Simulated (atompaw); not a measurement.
PBE PAW (atompaw) dataset for Li (Z = 3), non-relativistic all-electron reference.

The input file (atompaw 4.2.0.5):

```
Li 3
GGA-PBE loggrid 1500 logderivrange -6 5 276
2 2 0 0 0 0
2 0 1
2 1 0
0 0 0
v
v
v
2
3.00 2.30 2.10 1.70
n
y
1.65
n
y
0.05
y
1.35
n
custom rrkj gramschmidtortho besselshape
3 0 vpsmatchnc
0.60
1.15
3.00
3.00
3.00
3.00
PWSCFOUT
UPFDX 0.0125d0 UPFXMIN -7.d0 UPFZMESH 3.d0
END
```

Command:

```bash
atompaw < Li.input > Li.log
```

The program printed (summary file):

```
[... start of the log left out ...]
   Valence                  :      -14.90274408432472

 PAW parameters:
       lmax =            2
         rc =    3.0004496019213001
        irc =         1029
   rc_shape =    2.3018096740638101
    rc_vloc =    2.1022318955487544
    rc_core =    1.7051701554346115
   Vloc: VPS match (norm-conservation) with l= 3;e=   0.0000E+00
   Projector type: RRKJ pseudization + Gram-Schmidt ortho.
   Bessel compensation charge shape zeroed at   2.3018E+00

 Number of basis functions     6
 No.   n  nodes  l      Energy         Cp coeff         Occ
  1    1    0    0   -0.3810914E+01  0.1000000E+01  0.2000000E+01
  2    2    1    0   -0.2112336E+00  0.1574404E+00  0.1000000E+01
  3    2    0    1   -0.8011858E-01  0.1000000E+01  0.0000000E+00
  4  999    1    1    0.1650000E+01  0.1328958E+03  0.0000000E+00
  5  999    0    2    0.5000000E-01  0.1000000E+01  0.0000000E+00
  6  999    1    2    0.1350000E+01 -0.1673836E+03  0.0000000E+00

 Eigenvalues of overlap operator (in the basis of projectors):
    1       -3.47270712E+08
    2       -8.19495767E+03
    3        7.72076717E-01
    4        6.68740390E+00
    5        1.01571041E+02
    6        3.08827102E+02

The overlap operator has at least one negative eigenvalue!
It might be not positive definite...
Program is stopping.
This probably means that your projectors are too similar
or that your PAW basis is incomplete.
Advice: try to change your input parameters (f.i. : reference energies).
```

The run stopped because the overlap operator built from these waves and projectors is not positive definite.

The run took about 0.47 s on one core of a shared server CPU.
